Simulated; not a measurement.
The actinium ion Ac+, configuration [Rn] 7s2 (the NIST ground configuration).

All-electron calculation, Dirac Kohn-Sham, LDA (Slater exchange, Perdew-Wang correlation), spin-unpolarised, spherical densities, point nucleus; speed of light set to 171.295 atomic units (1.25 times the physical value, a model run). Program: a radial shooting solver on a logarithmic mesh with Libxc functionals.

Energy parts (eV):
part                       energy
total                  -677886.47
kinetic                 752975.37
electron-nucleus      -1677667.83
Hartree                 258294.06
exchange-correlation    -11488.06

Orbitals (lengths in bohr, moments of r in powers of bohr; <r^-3> diverges for s and p1/2):
| orbital | occ. | eigenvalue (eV) | <r^4> | <r^-3> |
|---|---|---|---|---|
| 1s1/2 | 2 | -101270.9 | 2.831e-07 | - |
| 2s1/2 | 2 | -18173.34 | 0.00004118 | - |
| 2p1/2 | 2 | -17532.56 | 0.00002452 | - |
| 2p3/2 | 4 | -15693.21 | 0.00003451 | 28950 |
| 3s1/2 | 2 | -4533.058 | 0.001415 | - |
| 3p1/2 | 2 | -4233.226 | 0.001218 | - |
| 3p3/2 | 4 | -3816.143 | 0.001562 | 6858 |
| 3d3/2 | 4 | -3301.968 | 0.001001 | 1227 |
| 3d5/2 | 6 | -3204.951 | 0.001082 | 1053 |
| 4s1/2 | 2 | -1125.230 | 0.02894 | - |
| 4p1/2 | 2 | -990.4516 | 0.02987 | - |
| 4p3/2 | 4 | -884.1023 | 0.03765 | 1759 |
| 4d3/2 | 4 | -653.6503 | 0.04035 | 290.6 |
| 4d5/2 | 6 | -631.3660 | 0.04329 | 245.3 |
| 4f5/2 | 6 | -323.3883 | 0.04921 | 59.78 |
| 4f7/2 | 8 | -317.5602 | 0.05098 | 57.45 |
| 5s1/2 | 2 | -246.5855 | 0.5523 | - |
| 5p1/2 | 2 | -195.8815 | 0.6830 | - |
| 5p3/2 | 4 | -171.8119 | 0.8691 | 397.2 |
| 5d3/2 | 4 | -92.6227 | 1.582 | 52.59 |
| 5d5/2 | 6 | -88.6443 | 1.711 | 44.02 |
| 6s1/2 | 2 | -44.2796 | 13.92 | - |
| 6p1/2 | 2 | -30.1678 | 23.23 | - |
| 6p3/2 | 4 | -26.2529 | 30.92 | 63.63 |
| 6d3/2 | 0 | -9.2656 | 168.7 | 4.606 |
| 6d5/2 | 0 | -8.9222 | 186.0 | 3.790 |
| 7s1/2 | 2 | -9.0955 | 482.0 | - |
| 7p1/2 | 0 | -6.1781 | 985.0 | - |
| 7p3/2 | 0 | -5.6508 | 1236 | 8.769 |

The highest occupied level is 7s1/2 at -9.096 eV. The configuration is held as typed, so some empty levels lie below it. The density falls to 0.001 e/bohr^3 at r = 5.23 bohr.

Time and hardware: the run behind this took 0.22 s on one thread (processor not recorded).
